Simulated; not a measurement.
Species: the tin ion Sn+. Configuration: [Kr] 4d10 5s2 5p1. Method: scalar-relativistic Kohn-Sham, r2SCAN, spin-polarised, spherical densities, finite nucleus; open shells are filled with parallel spins first (spin-orbit coupling, left out, can overturn this in heavy ions); meta-GGA in the generalised Kohn-Sham scheme; Fermi nuclear charge, rms radius 4.6519 fm; computed with a radial shooting solver on a logarithmic mesh with Libxc functionals.

Normalised radial functions P(r) = r R(r), r in bohr:

r           4p up    5s up
0.002769   0.0059   0.0420
0.004265   0.0126   0.0578
0.006623   0.0271   0.0760
0.0102     0.0562   0.0914
0.01584    0.1129   0.0936
0.0244     0.2078   0.0655
0.03788    0.3396  -0.0094
0.05835    0.4386  -0.1110
0.08989    0.3449  -0.1530
0.1396    -0.1000  -0.0171
0.215     -0.6162   0.2048
0.3338    -0.4203   0.1307
0.5142     0.6171  -0.2657
0.7983     1.2233  -0.2618
1.23       0.7415   0.3424
1.894      0.1815   0.7418
2.941      0.0153   0.5427
4.53       0.0003   0.1673
7.034      0.0000   0.0148

4p up: eigenvalue -100.29 eV, 2 radial nodes at r = 0.129, 0.406 bohr, <r> = 0.887 bohr, 90 % of the charge inside 1.30 bohr. 5s up: eigenvalue -18.597 eV, 4 radial nodes at r = 0.0363, 0.144, 0.389, 0.985 bohr, <r> = 2.34 bohr, 90 % of the charge inside 3.43 bohr.

Cost: the run behind this took 0.28 s (wall time) on one thread (processor not recorded).
